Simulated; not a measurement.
`CC(Cl)BN` → `CB(Cl)CN`  (isomerisation)

Calculated with an electronic-structure code (gas phase, PBE0-D4/def2-TZVP geometries, no zero-point term in ΔE). CBS: MP2 limit from def2 TZ/QZ plus the TZ coupled-cluster correction, frozen cores. DFT in def2-TZVPP. Each species was taken in one conformer, which may not be the lowest.

```tsv
species	PBE0-D4 energy (Eh)
`CC(Cl)BN`	-620.01234
`CB(Cl)CN`	-620.00975
```

(1) Work out ΔE.

Largest T1 diagnostic among the species: 0.011.

## Answers

(1) ΔE = (-620.00975) − (-620.01234) = 0.00259 Eh = +1.6 kcal/mol. CCSD(T)/CBS gives +3.0 kcal/mol.

Wall-clock times of runs on species here: CCSD(T)/def2-TZVPP single point (2 runs), 2.7 to 3.4 min each. They ran on 4 threads of Arm Neoverse V1. Shared hosts; development build.
